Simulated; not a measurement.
```yaml
crystal:
  periodic: [false, false, false]
  atoms:
    - {symbol: C, position_ang: [1.068648, -2.000689, 2.146490]}
    - {symbol: C, position_ang: [0.365182, -1.206962, 1.122512]}
    - {symbol: N, position_ang: [0.097202, -0.417598, 0.396157]}
    - {symbol: In, position_ang: [-0.255335, 1.345019, -1.539413]}
    - {symbol: O, position_ang: [0.343240, 0.478164, -2.996916]}
    - {symbol: O, position_ang: [0.621134, 2.722651, -0.425185]}
    - {symbol: O, position_ang: [-2.717230, 0.941525, -0.906070]}
    - {symbol: H, position_ang: [0.022847, -2.403424, 2.950490]}
    - {symbol: H, position_ang: [0.939762, -2.878690, 1.763890]}
    - {symbol: H, position_ang: [1.550003, -1.523961, 2.677036]}
    - {symbol: H, position_ang: [-0.589459, -0.062286, -3.393620]}
    - {symbol: H, position_ang: [1.367917, 2.830157, -1.228318]}
    - {symbol: H, position_ang: [-3.096627, 1.808427, -0.556421]}
basis:
  gaussian: {orbitals: STO-3G, fitting: {mean_field: cc-pVTZ-jkfit}}
hamiltonian: {xc: {name: rPW86-PBE}}
```

```sh
$ dft run in.yaml --threads 4 --pin off --events-out ev --progress --plain --max-ram 11315MiB
```

(1) How does the program answer? (Estimate.)

## Answers

(1) The calculation gave: The program refused the input.
```
Functional definition: rPW86-PBE
Error: <dir> the basis set cc-pVTZ-JKFIT has no functions for In
```
